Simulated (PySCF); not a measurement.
**A series of derivatives of O=S1C=CCC1**

Parent skeleton `[O:1]=[S:2]1[CH:3]=[CH:4][CH2:5][CH2:6]1`; one hydrogen on atom 4 is replaced by X. Hydrogens on one atom are averaged.

PySCF 2.14 calculation with GFN2-xTB structure and shielding tensors at PBE0/pcSseg-1 (GIAO); single conformer, in vacuum, relativity neglected.

Referencing at the same level of theory: H2O for 17O (σref 336.08); 33S (σref 503.73) vs CS2; TMS for 13C (σref 186.93), 1H (σref 31.72).

Problem. Give δ (ppm) for X = CH2F, OCHO, CONH2.

Solution. 
```
    X                  SMILES    O1     S2     C3     C4    C5    C6  H(C3)  H(C5)  H(C6)
 CH2F       O=[S@]1C=C(CF)CC1  88.3  386.3  141.2  160.1  35.2  57.6   7.06   2.95   2.57
 OCHO    O=COC1=C[S@@](=O)CC1  87.9  386.8  131.5  166.3  36.8  52.3   7.93   3.41   2.43
CONH2  NC(=O)C1=C[S@@](=O)CC1  96.1  407.4  145.1  157.7  37.8  57.6   6.95   3.61   2.63
```

Problem. Which position responds most, and to which substituents?

Solution. S2: from 386.3 ppm with CH2F to 407.4 ppm with CONH2.

Experimental scales use liquid or dissolved standards, which lie at an offset from isolated H2O (liquid H2O: subtract about 36 ppm).

Timing: 3 timed runs behind this (PBE0/pcSseg-1 NMR shielding; inputs of 15 to 16 atoms) took 24 to 46 s of wall time each, on one thread of Arm Neoverse V1 (where recorded). Some hosts were shared, so the times are rough.
